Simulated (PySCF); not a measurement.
## 15N chemical shifts

Computed data (PySCF): NMR shieldings at PBE0/pcSseg-1/GIAO, geometry: PBE0-D3(BJ)/def2-SVP. Averaged over atoms made equivalent by symmetry, fast rotation or ring inversion, gas phase, a single conformation, relativity neglected.

Shieldings were converted by a linear fit to measured shifts: 15N (scatter 7.2 ppm rms vs CH3NO2, solution or neat liquid). Occasional misses reach two or three times the rms, and more in compound classes unlike the fitted ones.

Problem. Give the 15N shifts of `CC[C@H](C)N1CC1`.

Solution. 
```
       compound     environment  δ (ppm)
CC[C@H](C)N1CC1  amine nitrogen   -350.1
```

Problem. Order these by 15N shift, lowest first.
A. C1CCCNCC1
B. N#[C][GeH3]
C. C=N[C@H](C)CCC
D. N#CC1=Cc2cccc3cccc1c23
E. N#C[CH2][GeH2][Br]

Solution. A (-347.8 ppm, amine nitrogen), E (-111.8 ppm, nitrile nitrogen), D (-90.3 ppm, nitrile nitrogen), B (-50.6 ppm, nitrile nitrogen), C (1.0 ppm, imine nitrogen).

Relativistic effects, spin–orbit coupling among them, are left out; they matter for the fourth-row atoms present and their neighbours.

Time and hardware: 6 timed runs behind this (PBE0/pcSseg-1 NMR shielding; inputs of 6 to 21 atoms) took 4.8 to 79 s of wall time each (median 26 s), on one thread of Arm Neoverse V1 (where recorded). Some hosts were shared with other jobs, which can slow a run.
